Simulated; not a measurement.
Ag15+, configuration [Ar] 3d10 4s2 4p2. Method: Dirac Kohn-Sham, PBE, spin-unpolarised, spherical densities, finite nucleus; open shells fill j = l - 1/2 first; Fermi nuclear charge, rms radius 4.5454 fm; computed with a radial shooting solver on a logarithmic mesh with Libxc functionals.

Normalised radial functions P(r) = r R(r) (large component), r in bohr:

```
   r/bohr * 3d5/2, o 4s1/2, + 4p1/2 (the largest magnitude, 1.74, reaches the edge; | marks zero, & curves that meet)
 0.002254                             & o
 0.003283                             & o
 0.004743                             &  o
 0.006908                             *+  o
  0.01006                             *+   o
  0.01454                             * +  o
  0.02117                             *  +o
  0.03083                             |*o  +
  0.04455                           o | *    +
  0.06489                       o     |    *  +
  0.09375                     o       |     +   *
   0.1365                          o  +                *
   0.1989                    +        |      o                *
   0.2873                  +          |           o              *
   0.4185                            +|o                   *
   0.6095             o               |          *   +
   0.8806          o                  |  *               +
    1.283                     o       *        +
    1.853                            o* +
    2.699                             &
```

3d5/2: eigenvalue -710.83 eV, 0 radial nodes, <r> = 0.341 bohr, 90 % of the charge inside 0.537 bohr. 4s1/2: eigenvalue -405.93 eV, 3 radial nodes at r = 0.0391, 0.156, 0.431 bohr, <r> = 0.811 bohr, 90 % of the charge inside 1.15 bohr. 4p1/2: eigenvalue -368.63 eV, 2 radial nodes at r = 0.135, 0.425 bohr, <r> = 0.833 bohr, 90 % of the charge inside 1.19 bohr.

Time and hardware: the run behind this took 0.08 s of wall time on one thread (processor not recorded).
